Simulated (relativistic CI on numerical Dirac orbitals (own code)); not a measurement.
## Inner-shell lines of Pt⁵⁶⁺

Computed by Dirac-Coulomb-Breit CI, orbitals from a KLI potential per configuration, model QED, valence Slater integrals scaled by 0.9 (own radial code, finite nucleus).

Configuration list (outside the closed core 2s2 2p6 3s2 3p6): 1s²3d⁴, 1s3d⁴4p. Levels of other configurations are missing.

The table holds the strongest lines. The upper levels have an inner-shell vacancy. Auger decay, open to those above the ionisation limit, is not computed, and radiative decays to configurations outside the model are missing too. Absolute energies can be off by a few tenths of a per cent, and at this charge the scaling can make term splittings too narrow, so close lines can change order. LS names give the leading component, which can be well under half, for lower levels too. Brackets number the levels in order of energy.

| λ (Å) | Upper | Lower | A (s⁻¹) | gA (s⁻¹) |
| --- | --- | --- | --- | --- |
| 0.15711 | 1s3d⁴4p ³I°7 [66] | 1s²3d⁴ ¹I6 [11] | 9.50e+14 | 1.43e+16 |
| 0.157096 | 1s3d⁴4p ³I°7 [143] | 1s²3d⁴ ³H6 [22] | 9.51e+14 | 1.43e+16 |
| 0.156779 | 1s3d⁴4p ³G°5 [121] | 1s²3d⁴ ³F4 [3] | 1.70e+15 | 1.87e+16 |
| 0.156777 | 1s3d⁴4p ³G°4 [132] | 1s²3d⁴ ³F3 [5] | 1.85e+15 | 1.67e+16 |
| 0.156771 | 1s3d⁴4p ⁵F°5 [202] | 1s²3d⁴ ³H4 [8] | 1.70e+15 | 1.87e+16 |
| 0.15677 | 1s3d⁴4p ⁵F°4 [209] | 1s²3d⁴ ⁵D3 [9] | 1.88e+15 | 1.69e+16 |
| 0.156769 | 1s3d⁴4p ³F°4 [266] | 1s²3d⁴ ³F4 [17] | 1.90e+15 | 1.71e+16 |
| 0.156767 | 1s3d⁴4p ¹I°6 [224] | 1s²3d⁴ ¹I6 [11] | 1.51e+15 | 1.96e+16 |
| 0.156767 | 1s3d⁴4p ³H°6 [218] | 1s²3d⁴ ³H5 [10] | 1.67e+15 | 2.16e+16 |
| 0.156766 | 1s3d⁴4p ³H°5 [248] | 1s²3d⁴ ³G4 [14] | 1.84e+15 | 2.02e+16 |
| 0.156766 | 1s3d⁴4p ³G°5 [268] | 1s²3d⁴ ³F4 [17] | 1.88e+15 | 2.07e+16 |
| 0.156766 | 1s3d⁴4p ³I°7 [226] | 1s²3d⁴ ¹I6 [11] | 1.80e+15 | 2.70e+16 |
| 0.156763 | 1s3d⁴4p ³H°6 [314] | 1s²3d⁴ ³H6 [22] | 1.16e+15 | 1.51e+16 |
| 0.156762 | 1s3d⁴4p ⁵F°5 [299] | 1s²3d⁴ ⁵D4 [20] | 1.95e+15 | 2.14e+16 |
| 0.156761 | 1s3d⁴4p ³G°4 [305] | 1s²3d⁴ ³F3 [21] | 1.54e+15 | 1.38e+16 |
| 0.156756 | 1s3d⁴4p ³F°4 [343] | 1s²3d⁴ ³D3 [26] | 1.75e+15 | 1.58e+16 |
| 0.156756 | 1s3d⁴4p ³I°7 [323] | 1s²3d⁴ ³H6 [22] | 1.81e+15 | 2.72e+16 |
| 0.156754 | 1s3d⁴4p ¹H°5 [366] | 1s²3d⁴ ¹G4 [28] | 1.86e+15 | 2.05e+16 |
| 0.15675 | 1s3d⁴4p ³G°5 [381] | 1s²3d⁴ ³F4 [32] | 2.07e+15 | 2.28e+16 |
| 0.156745 | 1s3d⁴4p ³F°4 [384] | 1s²3d⁴ ³F4 [32] | 1.68e+15 | 1.51e+16 |

Timing: the run behind this took 1.7 s of wall time on one thread (processor not recorded).
